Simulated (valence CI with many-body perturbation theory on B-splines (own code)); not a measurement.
E1 transitions of Cm⁸⁸⁺

Level of theory: relativistic CI+MBPT: six valence electrons over a frozen Dirac-Fock core [He], a basis of 9 s, 9 p, 8 d, 6 f, 3 g, 1 h functions for each j, with the one-electron correlation potential Σ1, the two-electron term Σ2, the three-electron term Σ3, Breit, model QED; selected CI, second order for the rest, scaled by the run's own slope (own B-spline code, finite nucleus).

No measured spectrum was set against this ion. As an estimate, large intervals hold to a few tenths of a per cent, small ones and those within an open d or f shell to about a per cent. Among the levels kept, up to 1800 cm⁻¹ of a level comes from second order outside the variational space, and about a tenth of that is noise between levels of different J, which matters for small intervals.

Lines 51 to 100 of 229 in falling wavelength, among levels below 20320 eV, chosen from the strongest by gf and those to the six lowest levels. Wavelengths and rates use the calculated energies. Electric multipoles are in the length gauge with retardation, E1 and E2 with the static RPA response of the core. Weak lines are less certain than strong ones. Lines between different terms over intervals too small for the method are left out, as are lines whose strength nearly cancels. The highest levels of a list are the least certain.

Levels are named by their leading jj configuration (3d3/2^4 stands for four electrons in 3d with j = 3/2), which in mixed levels can hold well under half, so a name can repeat and another be missing. Letters in brackets count levels of one name in rising energy.

```tsv
λ vac (nm)	Upper	Lower	A (s⁻¹)	S (a.u.)
2.495	(2s^2 2p1/2^2 2p3/2 3d5/2) J=2	(2s^2 2p1/2^2 2p3/2 3p3/2) J=1	3.89e+11	1.49e-02
2.487	(2s^2 2p1/2^2 2p3/2 3d5/2) J=2	(2s^2 2p1/2^2 2p3/2 3p3/2) J=3	1.49e+10	5.67e-04
2.394	(2s^2 2p1/2^2 2p3/2 3d5/2) J=3	(2s^2 2p1/2^2 2p3/2 3p3/2) J=3	1.31e+11	6.20e-03
2.381	(2s 2p1/2^2 2p3/2^2 3s) J=3	(2s^2 2p1/2 2p3/2^2 3s) J=3	3.51e+10	1.64e-03
2.341	(2s 2p1/2^2 2p3/2^2 3p1/2) J=1 [a]	(2s^2 2p1/2 2p3/2^2 3p1/2) J=0	3.55e+10	6.74e-04
2.309	(2s^2 2p1/2^2 2p3/2 3d5/2) J=1	(2s^2 2p1/2^2 2p3/2 3p3/2) J=1	3.57e+11	6.51e-03
2.305	(2s 2p1/2^2 2p3/2^2 3p1/2) J=3	(2s^2 2p1/2 2p3/2^2 3p1/2) J=3	3.75e+10	1.59e-03
2.296	(2s 2p1/2^2 2p3/2^2 3p1/2) J=2 [a]	(2s^2 2p1/2 2p3/2^2 3p1/2) J=3	7.96e+09	2.38e-04
2.289	(2s 2p1/2^2 2p3/2^2 3s) J=3	(2s^2 2p1/2 2p3/2^2 3s) J=2 [a]	3.70e+10	1.53e-03
2.252	(2s 2p1/2^2 2p3/2^2 3p1/2) J=3	(2s^2 2p1/2 2p3/2^2 3p1/2) J=2 [a]	2.83e+10	1.12e-03
2.244	(2s 2p1/2^2 2p3/2^2 3s) J=2 [a]	(2s^2 2p1/2 2p3/2^2 3s) J=2 [b]	3.11e+10	8.68e-04
2.243	(2s 2p1/2^2 2p3/2^2 3p1/2) J=2 [a]	(2s^2 2p1/2 2p3/2^2 3p1/2) J=2 [a]	3.99e+10	1.11e-03
2.217	(2s 2p1/2^2 2p3/2^2 3p1/2) J=2 [a]	(2s^2 2p1/2 2p3/2^2 3p1/2) J=1 [a]	6.05e+10	1.63e-03
2.174	(2s 2p1/2^2 2p3/2^2 3s) J=2 [a]	(2s^2 2p1/2 2p3/2^2 3s) J=1 [a]	4.59e+10	1.16e-03
2.110	(2s 2p1/2^2 2p3/2^2 3s) J=2 [a]	(2s^2 2p1/2 2p3/2^2 3s) J=2 [a]	1.04e+09	2.41e-05
2.092	(2s 2p1/2^2 2p3/2^2 3s) J=1 [a]	(2s^2 2p1/2 2p3/2^2 3s) J=1 [b]	7.70e+10	1.04e-03
2.082	(2s 2p1/2^2 2p3/2^2 3s) J=1 [a]	(2s^2 2p1/2 2p3/2^2 3s) J=0	2.26e+10	3.02e-04
2.038	(2s 2p1/2^2 2p3/2^3) J=2	(2s^2 2p1/2 2p3/2^3) J=2	7.32e+10	1.53e-03
2.034	(2s 2p1/2^2 2p3/2^2 3p1/2) J=1 [a]	(2s^2 2p1/2 2p3/2^2 3p1/2) J=1 [b]	8.48e+10	1.06e-03
2.024	(2s 2p1/2^2 2p3/2^2 3p1/2) J=0	(2s^2 2p1/2 2p3/2^2 3p1/2) J=1 [b]	1.93e+11	7.91e-04
2.010	(2s 2p1/2 2p3/2^4) J=1	(2s^2 2p3/2^4) J=0	8.93e+10	1.07e-03
1.991	(2s 2p1/2^2 2p3/2^2 3p1/2) J=1 [b]	(2s^2 2p1/2 2p3/2^2 3p1/2) J=2 [b]	6.58e+10	7.69e-04
1.989	(2s 2p1/2^2 2p3/2^2 3p1/2) J=2 [b]	(2s^2 2p1/2 2p3/2^2 3p1/2) J=2 [b]	2.77e+10	5.37e-04
1.986	(2s 2p1/2^2 2p3/2^3) J=2	(2s^2 2p1/2 2p3/2^3) J=1	8.08e+10	1.56e-03
1.905	(2s 2p1/2^2 2p3/2^2 3s) J=0	(2s^2 2p1/2 2p3/2^2 3s) J=1 [b]	1.19e+11	4.05e-04
1.822	(2s 2p1/2^2 2p3/2^2 3s) J=1 [b]	(2s^2 2p1/2 2p3/2^2 3s) J=2 [b]	1.14e+11	1.03e-03
1.779	(2s 2p1/2^2 2p3/2^2 3p1/2) J=2 [b]	(2s^2 2p1/2 2p3/2^2 3p1/2) J=3	1.72e+11	2.39e-03
1.776	(2s 2p1/2^2 2p3/2^2 3s) J=1 [b]	(2s^2 2p1/2 2p3/2^2 3s) J=1 [a]	3.17e+10	2.63e-04
1.754	(2s 2p1/2^2 2p3/2^2 3s) J=2 [b]	(2s^2 2p1/2 2p3/2^2 3s) J=3	1.32e+11	1.76e-03
1.750	(2s 2p1/2^2 2p3/2^2 3p1/2) J=1 [b]	(2s^2 2p1/2 2p3/2^2 3p1/2) J=2 [a]	8.07e+10	6.40e-04
1.748	(2s 2p1/2^2 2p3/2^2 3p1/2) J=2 [b]	(2s^2 2p1/2 2p3/2^2 3p1/2) J=2 [a]	2.05e+10	2.69e-04
1.734	(2s 2p1/2^2 2p3/2^2 3p1/2) J=1 [b]	(2s^2 2p1/2 2p3/2^2 3p1/2) J=1 [a]	3.55e+10	2.74e-04
1.732	(2s 2p1/2^2 2p3/2^2 3s) J=1 [b]	(2s^2 2p1/2 2p3/2^2 3s) J=2 [a]	4.79e+09	3.69e-05
1.732	(2s 2p1/2^2 2p3/2^2 3p1/2) J=2 [b]	(2s^2 2p1/2 2p3/2^2 3p1/2) J=1 [a]	1.41e+09	1.81e-05
1.703	(2s 2p1/2^2 2p3/2^2 3s) J=2 [b]	(2s^2 2p1/2 2p3/2^2 3s) J=2 [a]	3.24e+10	3.95e-04
1.690	(2s 2p1/2^2 2p3/2^3) J=1	(2s^2 2p1/2 2p3/2^3) J=2	2.12e+11	1.52e-03
1.690	(2p1/2^2 2p3/2^4) J=0	(2s 2p1/2 2p3/2^4) J=1	6.21e+11	1.48e-03
1.654	(2s 2p1/2^2 2p3/2^3) J=1	(2s^2 2p1/2 2p3/2^3) J=1	4.91e+10	3.29e-04
0.7877	(2s^2 2p1/2^2 2p3/2 3d3/2) J=2	(2s^2 2p1/2^2 2p3/2 3p1/2) J=1	7.81e+12	9.42e-03
0.7875	(2s^2 2p1/2^2 2p3/2 3d3/2) J=2	(2s^2 2p1/2^2 2p3/2 3p1/2) J=2	7.69e+12	9.27e-03
0.7827	(2s^2 2p1/2^2 2p3/2 3d3/2) J=3	(2s^2 2p1/2^2 2p3/2 3p1/2) J=2	1.58e+13	2.62e-02
0.7822	(2s^2 2p1/2^2 2p3/2 3p3/2) J=1	(2s^2 2p1/2^2 2p3/2 3s) J=1	1.86e+13	1.31e-02
0.7796	(2s^2 2p1/2^2 2p3/2 3d3/2) J=1	(2s^2 2p1/2^2 2p3/2 3p1/2) J=1	1.33e+13	9.29e-03
0.7794	(2s^2 2p1/2^2 2p3/2 3d3/2) J=1	(2s^2 2p1/2^2 2p3/2 3p1/2) J=2	2.77e+12	1.94e-03
0.7765	(2s^2 2p1/2^2 2p3/2 3p3/2) J=3	(2s^2 2p1/2^2 2p3/2 3s) J=2	2.30e+13	3.72e-02
0.7757	(2s^2 2p1/2^2 2p3/2 3p3/2) J=1	(2s^2 2p1/2^2 2p3/2 3s) J=2	3.92e+12	2.71e-03
0.7747	(2s^2 2p1/2^2 2p3/2 3d3/2) J=0	(2s^2 2p1/2^2 2p3/2 3p1/2) J=1	1.63e+13	3.75e-03
0.7621	(2s^2 2p1/2^2 2p3/2 3p3/2) J=2	(2s^2 2p1/2^2 2p3/2 3s) J=1	1.25e+13	1.36e-02
0.7560	(2s^2 2p1/2^2 2p3/2 3p3/2) J=2	(2s^2 2p1/2^2 2p3/2 3s) J=2	1.24e+13	1.32e-02
0.7442	(2s^2 2p1/2^2 2p3/2 3p3/2) J=0	(2s^2 2p1/2^2 2p3/2 3s) J=1	2.66e+13	5.41e-03
```

Run time: the calculation behind this needed 5.5 min of wall time on one thread of Intel Xeon at 2.3 GHz. The host was shared with other jobs.
